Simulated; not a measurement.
Reactions of BFH$_{4}$SeSi (`FB([SiH3])[SeH]`).

Calculated with an electronic-structure code (gas phase, PBE0-D4/def2-TZVP geometries, no zero-point term in ΔE). CCSD(T)/CBS is the MP2 limit (def2-TZVPP, def2-QZVPP) plus CCSD(T) − MP2 in def2-TZVPP, frozen cores. This one scheme is used for every species. Functionals use def2-TZVPP. Elements past krypton have def2 core potentials. For Br, Ga, Se, Sn outer-core shells are correlated without core-valence functions, which leaves a few kJ/mol of doubt a bond. Scalar relativity is left out up to krypton. Each species was taken in one conformer, which may not be the lowest.

```json
{"reaction": "`FB([SiH3])[SeH]` + `CC[SiH2]F` → `CC[SiH2][SiH3]` + `FB(F)[SeH]`", "CCSD(T)/CBS(def2) (eV)": "?"}
{"reaction": "`FB([SiH3])[SeH]` + HCl → `FB(Cl)[SeH]` + SiH₄", "CCSD(T)/CBS(def2) (eV)": "-1.03"}
{"reaction": "`FB([SiH3])[SeH]` + CH₄ → `CB(F)[SeH]` + SiH₄", "CCSD(T)/CBS(def2) (eV)": "-0.25"}
{"reaction": "`FB([SiH3])[SeH]` + NH₃ → `NB(F)[SeH]` + SiH₄", "CCSD(T)/CBS(def2) (eV)": "-1.32"}
{"reaction": "`FB([SiH3])[SeH]` + `F[SiH]1CO1` → `F[Si]1([SeH])CO1` + `FB[SiH3]`", "CCSD(T)/CBS(def2) (eV)": "?"}
{"reaction": "`FB([SiH3])[SeH]` + `[OH][GaH][Br]` → `[OH][GaH][SeH]` + `FB([SiH3])Br`", "CCSD(T)/CBS(def2) (eV)": "0.16"}
{"reaction": "`FB([SiH3])[SeH]` + `OB[SiH](O)F` → `OBB(F)[SiH3]` + `O[SiH](F)[SeH]`", "CCSD(T)/CBS(def2) (eV)": "0.16"}
{"reaction": "`FB([SiH3])[SeH]` + HCl → `[SiH3]B(Cl)[SeH]` + H–F", "CCSD(T)/CBS(def2) (eV)": "0.31"}
{"reaction": "`FB([SiH3])[SeH]` + `[SH][SnH3]` → `[SiH3][S][SnH3]` + `FB[SeH]`", "CCSD(T)/CBS(def2) (eV)": "?"}
{"reaction": "`FB([SiH3])[SeH]` + `C=O` → `O=CB(F)[SiH3]` + H₂Se", "CCSD(T)/CBS(def2) (eV)": "0.90"}
```

Task: Fill in the missing values. (An estimate is asked.)

Result: The calculation gave: `FB([SiH3])[SeH]` + `CC[SiH2]F` → `CC[SiH2][SiH3]` + `FB(F)[SeH]`: -0.21 eV; `FB([SiH3])[SeH]` + `F[SiH]1CO1` → `F[Si]1([SeH])CO1` + `FB[SiH3]`: +0.18 eV; `FB([SiH3])[SeH]` + `[SH][SnH3]` → `[SiH3][S][SnH3]` + `FB[SeH]`: -0.87 eV.

Largest T1 diagnostic: 0.015, for `O=CB(F)[SiH3]`.

Wall-clock times of runs on species here (2 to 14 atoms): PBE0-D4/def2-TZVPP single point (28 runs), 0.15 to 6 s each on 2 to 4 threads; MP2/def2-QZVPP single point (19 runs), 4.4 to 46 s each on 2 to 4 threads; PBE0-D4/def2-TZVP relaxation (28 runs), 0.65 s to 7.2 min each on 2 to 4 threads, plus one NVIDIA H100 GPU for one of the runs; PBE0-D4/def2-TZVP vibrational analysis (24 runs), 1.2 s to 3.7 min each on 2 to 4 threads, plus one NVIDIA H100 GPU for one of the runs. They ran on various AMD EPYC, Arm Neoverse and Intel Xeon processors (where recorded). Some hosts and some GPUs were shared with other jobs. The program was a development build.
